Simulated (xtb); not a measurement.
Cl₃OSi, charge -1, singlet, geometry from GFN2-xTB (a state made from the parent by changing its charge); GFN0-xTB (xtb).

The xtb input:
```
$ xtb mol.xyz --gfn 0 --chrg -1 --acc 1000 --json

# file mol.xyz
5

O      0.04498458    -0.00987836     1.97627383
Si     0.01041740    -0.00228760     0.45765975
Cl     1.76168184    -0.61555035    -0.47904920
Cl    -0.36070435     1.84572936    -0.41843612
Cl    -1.43072573    -1.22364646    -0.40942215
```

Output, abridged:

```
   ID    Z sym.   atoms
    1    8 O      1
    2   14 Si     2
    3   17 Cl     3-5

           -------------------------------------------------
          |                Calculation Setup                |
           -------------------------------------------------

           -------------------------------------------------
          |                 G F N 0 - x T B                 |
           -------------------------------------------------

          ...................................................
          :                      SETUP                      :
          :.................................................:
          :  # basis functions                  44          :
          :  # atomic orbitals                  40          :
          :  # shells                           14          :
          :  # electrons                        32          :
          :  electronic temp.          300.0000000     K    :
          :  accuracy                 1000.0000000          :
          :  -> integral cutoff          0.2000000E+02      :
          :  -> integral neglect         0.1000000E-04      :
          ...................................................

         :::::::::::::::::::::::::::::::::::::::::::::::::::::
         ::                     SUMMARY                     ::
         :::::::::::::::::::::::::::::::::::::::::::::::::::::
         :: total energy             -19.501325996376 Eh    ::
         :: gradient norm              0.043371749714 Eh/a0 ::
         :: HOMO-LUMO gap              6.163006171993 eV    ::
         ::.................................................::
         :: H0 energy                -18.214633878947 Eh    ::
         :: repulsion energy           0.055024790911 Eh    ::
         :: electrostat energy        -1.339443573340 Eh    ::
         :: -> Gsolv                   0.000000000000 Eh    ::
         ::    -> Gsasa                0.000000000000 Eh    ::
         ::    -> Gshift               0.000000000000 Eh    ::
         :: dispersion energy         -0.002273335000 Eh    ::
         :: short-range corr.          0.000000000000 Eh    ::
         :: add. restraining           0.000000000000 Eh    ::
         :: total charge              -1.000000000000 e     ::
         :::::::::::::::::::::::::::::::::::::::::::::::::::::

           -------------------------------------------------
          |                Property Printout                |
           -------------------------------------------------

    * Orbital Energies and Occupations

         #    Occupation            Energy/Eh            Energy/eV
      -------------------------------------------------------------
         1        2.0000           -0.9720018             -26.4495
       ...           ...                  ...                  ...
         4        2.0000           -0.6686313             -18.1944
         5        2.0000           -0.5376512             -14.6302
         6        2.0000           -0.4741568             -12.9025
         7        2.0000           -0.4741568             -12.9025
         8        2.0000           -0.4734395             -12.8829
         9        2.0000           -0.4612276             -12.5506
        10        2.0000           -0.4612276             -12.5506
        11        2.0000           -0.4476395             -12.1809
        12        2.0000           -0.4421902             -12.0326
        13        2.0000           -0.4421902             -12.0326
        14        2.0000           -0.4405478             -11.9879
        15        2.0000           -0.4353645             -11.8469
        16        2.0000           -0.4353645             -11.8469 (HOMO)
        17                         -0.2088782              -5.6839 (LUMO)
        18                         -0.2088782              -5.6839
        19                         -0.1599223              -4.3517
        20                         -0.1047509              -2.8504
        21                         -0.0748533              -2.0369
        22                         -0.0748533              -2.0369
        23                         -0.0649177              -1.7665
        24                         -0.0649177              -1.7665
        25                         -0.0635797              -1.7301
        26                         -0.0613130              -1.6684
        27                         -0.0612089              -1.6656
       ...                                ...                  ...
        40                          0.5688365              15.4788
      -------------------------------------------------------------
                  HL-Gap            0.2264863 Eh            6.1630 eV
             Fermi-level            0.0000000 Eh            0.0000 eV

     #   Z          covCN         q      C6AA      α(0)
     1   8 O        0.771    -0.695    28.521     7.164
     2  14 Si       3.175     0.773   164.146    26.330
     3  17 Cl       0.815    -0.360   108.584    15.928
     4  17 Cl       0.815    -0.360   108.584    15.928
     5  17 Cl       0.815    -0.360   108.584    15.928

 Mol. C6AA /au·bohr⁶  :       2400.248280
 Mol. C8AA /au·bohr⁸  :     109750.965861
 Mol. α(0) /au        :         81.278620

Wiberg/Mayer (AO) data.
largest (>0.10) Wiberg bond orders for each atom

 ---------------------------------------------------------------------------
     #   Z sym  total        # sym  WBO       # sym  WBO       # sym  WBO
 ---------------------------------------------------------------------------
     1   8 O    1.637 --     2 Si   1.534
     2  14 Si   4.208 --     1 O    1.534     3 Cl   0.891     5 Cl   0.891
                             4 Cl   0.891
     3  17 Cl   0.988 --     2 Si   0.891
     4  17 Cl   0.988 --     2 Si   0.891
     5  17 Cl   0.988 --     2 Si   0.891
 ---------------------------------------------------------------------------

Topologies differ in total number of bonds
Writing topology from bond orders to xtbtopo.mol

 dipole moment from electron density (au)
     X       Y       Z
  -0.0488   0.0107  -2.1454  total (Debye):    5.455

           -------------------------------------------------
          | TOTAL ENERGY              -19.501325996376 Eh   |
          | GRADIENT NORM               0.043371749714 Eh/α |
          | HOMO-LUMO GAP               6.163006171993 eV   |
           -------------------------------------------------

normal termination of xtb
```
